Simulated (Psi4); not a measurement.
Br3Ga, charge -1, doublet, geometry from GFN2-xTB (such geometries of metal compounds can be far from the true shape) (a state made from the parent by changing its charge; the spin is typed, not shown lowest) (a gas-phase anion, which may not be bound at this level); SCAN/3-21G in Psi4.

Starting point, a job that works:

Input for Psi4:
```
memory 2 GB

molecule mol {
-1 2
  Ga   -0.199158   -0.537757   -0.362012
  Br    2.277422   -0.197570   -0.584350
  Br   -0.740559   -0.864532    2.066714
  Br   -1.360466    1.538401   -1.161725
}

set basis 3-21g
set reference uks

energy('scan')
print_variables()
```

It converges to -9601.60239 Eh.

Edit:
```diff
-memory 2 GB
+memory 20 MB
```

Q: What does the program do after this edit?

A: The memory is far too small. The program stops before any SCF cycle: `psi4.driver.p4util.exceptions.ValidationError: set_memory(): Requested 19.1 MiB (20.0 MB); minimum 250 MiB (263 MB). Please, sir, I want some more.`.

Edit:
```diff
-energy('scan')
+Energy('scan')
 print_variables()
```

Q: What does the program do after this edit?

A: The driver's name is misspelt. The program stops before any SCF cycle: `NameError: name 'Energy' is not defined`.

Edit:
```diff
-energy('scan')
+energy('sacn')
 print_variables()
```

Q: Predict the outcome of the edited job.

A: The functional is misspelt as sacn. The program stops before any SCF cycle: `psi4.driver.p4util.exceptions.MissingMethodError: Method=sacn is not available for any derivative level. Did you mean? scf svwn scan`.

Edit:
```diff
 -1 2
-  Ga   -0.199158   -0.537757   -0.362012
-  Br    2.277422   -0.197570   -0.584350
-  Br   -0.740559   -0.864532    2.066714
-  Br   -1.360466    1.538401   -1.161725
+Ga   -0.19915779   -0.53775675   -0.36201207
+Br    2,27742173   -0.19757029   -0.58435025
+Br   -0.74055866   -0.86453164    2.06671403
+Br   -1.36046617    1.53840077   -1.16172452
 }
```

Q: Predict the outcome of the edited job.

A: A coordinate of atom 2 has a decimal comma. The program stops before any SCF cycle: `qcelemental.exceptions.MoleculeFormatError: Unprocessable Molecule remnants under [psi4, xyz, xyz+, psi4+]:`.
